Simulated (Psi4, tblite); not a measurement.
Approach curve of the dimer C3H6O ··· H6Si2 (SMILES CC(C)=O and [SiH3][SiH3]). Monomers: optimised at B3LYP-D3(BJ) (def2-TZVP), held rigid. Orientation: lowest of the rigid-body minima from ten starts at GFN2-xTB. The monomers approach along the line of their centres of mass (distance R); nothing else relaxes.

Levels of theory: GFN2-xTB (tblite); SAPT0/jun-cc-pVDZ, frozen core (Psi4).

Interaction energies in kJ/mol; the last columns give the difference from SAPT0:

| R / Å | GFN2-xTB | SAPT0/jun-cc-pVDZ | GFN2-xTB − SAPT0/jun-cc-pVDZ |
|---|---|---|---|
| 3.45 | 3.26 | 24.51 | -21.25 |
| 3.59 | -5.50 | 10.47 | -15.96 |
| 3.81 | -11.75 | -2.32 | -9.43 |
| 4.02 | -12.96 | -7.78 | -5.18 |
| 4.20 | -12.30 | -9.44 | -2.86 |
| 4.39 | -10.92 | -9.54 | -1.37 |
| 4.70 | -8.35 | -8.12 | -0.23 |
| 5.00 | -6.25 | -6.31 | 0.06 |
| 5.54 | -3.70 | -3.69 | -0.01 |
| 6.18 | -2.03 | -1.94 | -0.09 |
| 7.23 | -0.84 | -0.76 | -0.08 |
| 8.50 | -0.36 | -0.30 | -0.06 |

GFN2-xTB is furthest from SAPT0/jun-cc-pVDZ at 3.45 (-21.25 kJ/mol, below); its mean absolute difference over the points is 4.71 kJ/mol.
